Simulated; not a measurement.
The first iterations of a band of Cl2GaHO + H2 (7 atoms, charge 0, multiplicity 1).

The calculation used RKS PBE-D4/def2-SVP.

```
movable images  : 5
climbing image  : yes
spring          : 5.0 eV/Å²
optimiser       : quadratic models (default)
start path      : through a guess of the saddle point
force threshold : 0.03 eV/Å
iteration limit : 60
end points      : relaxed
```

First end point:

```xyz
7
Properties=species:S:1:pos:R:3
Ga -0.009 -0.236 0.152
O 0.010 -0.608 1.903
H -0.897 -0.595 2.265
Cl 1.834 -0.332 -0.929
Cl -1.852 0.154 -0.888
H 0.357 2.391 0.665
H 0.354 2.012 1.338
```

Last end point:

```xyz
7
Properties=species:S:1:pos:R:3
Ga 0.219 0.685 -0.182
O 0.064 0.089 1.871
H -0.836 -0.310 1.799
Cl 1.785 -0.624 -0.916
Cl -1.818 -0.129 -0.472
H 0.413 2.234 -0.082
H -0.030 0.841 2.488
```

| iteration | highest image above the first end (eV) | largest band force component (eV/Å) |
| --- | --- | --- |
| 1 | 1.446 | 2.539 |
| 2 | 0.822 | 1.959 |
| 3 | 0.701 | 3.459 |
| 4 | 0.505 | 1.147 |

**Question.** Does the band converge within its limit, and where does its top end?

**Answer.** The forces met the threshold. It ended after 12 iterations with the highest image 0.688 eV above the first end. A vibrational analysis at the climbing image gives one clearly imaginary mode, 1039i cm⁻¹: a first-order saddle point. The orbitals stay closed-shell, which can raise the energy where a bond breaks towards radicals; this wasn't checked here.

Run time: 80 s on 2 threads of Intel(R) Xeon(R) 6975P-C (Granite Rapids), on a shared host, peak memory 0.14 GiB.
